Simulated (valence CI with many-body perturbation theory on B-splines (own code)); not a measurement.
**Valence orbitals of Sg42+**

Calculated by valence CI with perturbative core correlation (CI+MBPT): four valence electrons over a frozen Dirac-Fock core [Kr] 4d10 4f14, a basis of 11 s, 11 p, 9 d, 7 f, 5 g, 2 h, 1 i functions for each j, with the one-electron correlation potential Σ1, the two-electron term Σ2, the three-electron term Σ3, Breit, model QED; selected CI, second order for the rest (own B-spline code, finite nucleus).

No measured spectrum was set against this ion. As an estimate, large intervals hold to a few tenths of a per cent, small ones and those within an open d or f shell to about a per cent. The list stops below the first excitations out of the core. The start configuration was taken from a lighter ion of the sequence.

These are the spectroscopic orbitals of the CI (the correlating ones are not listed), shaped by the core and the other valence electrons. h is the expectation value of the core's Dirac-Fock operator, without the valence repulsion; Σ1 is computed up to l = 3 at one energy for each symmetry, that of its lowest orbital but kept below the first core excitation, so for empty shells it is not the orbital's own correlation shift; Breit and QED include the response of the core.

```tsv
Orbital	h (hartree)	Σ1 (cm⁻¹)	Breit (cm⁻¹)	QED (cm⁻¹)	⟨r⟩ (bohr)
5s1/2	-75.359	-27643	18971	14238	0.4721
6s1/2	-46.507	-9680	8729	6651	0.7661
7s1/2	-31.669	-4708	4675	3642	1.130
8s1/2	-22.975	-2708	2844	2226	1.562
5p1/2	-71.683	-28178	28760	2672	0.4771
6p1/2	-44.622	-9912	13316	1250	0.7808
7p1/2	-30.583	-4911	7176	698	1.152
8p1/2	-22.293	-2852	4414	431	1.592
5p3/2	-64.56	-20252	12442	2849	0.5329
6p3/2	-41.133	-7882	6036	1395	0.8497
7p3/2	-28.594	-4086	4023	799	1.234
8p3/2	-21.049	-2434	2517	501	1.688
5d3/2	-58.962	-18559	10311	-463	0.5442
6d3/2	-38.2	-7672	5163	-223	0.8764
7d3/2	-26.868	-4121	3011	-127	1.275
5d5/2	-57.691	-16964	6828	73.9	0.5580
6d5/2	-37.549	-7136	3408	44.9	0.8929
7d5/2	-26.486	-3855	2039	28.7	1.295
5f5/2	-50.893	-15305	3624	-544	0.5691
6f5/2	-34.046	-6756	1964	-287	0.9228
5f7/2	-50.539	-14609	1854	-306	0.5743
6f7/2	-33.856	-6430	953	-160	0.9289
5g7/2	-44.18		949	-142	0.5677
5g9/2	-44.124		73.4	-74.5	0.5693
```

Among the shells of the start configuration 5s2 5p2, Σ1 is largest in size for 5p1/2, where it is 0.18 % of h.

Lowest root of each symmetry, sizes in configuration state functions:

```csv
J,Parity,Roots,Reference,Variational,Second order,Change by selected CI (cm⁻¹),Change by second order (cm⁻¹)
0,even,2,33,4359,44709,-7451,-3
1,even,2,65,11437,122088,-6221,-9
2,even,2,95,12158,197144,-6779,-11
1,odd,2,63,12064,145077,-7574,-11
2,odd,3,76,19325,170000,-5997,-10
```

The run behind this needed 1.8 min of wall time on one thread of Arm Neoverse V1. The host was shared with other jobs.
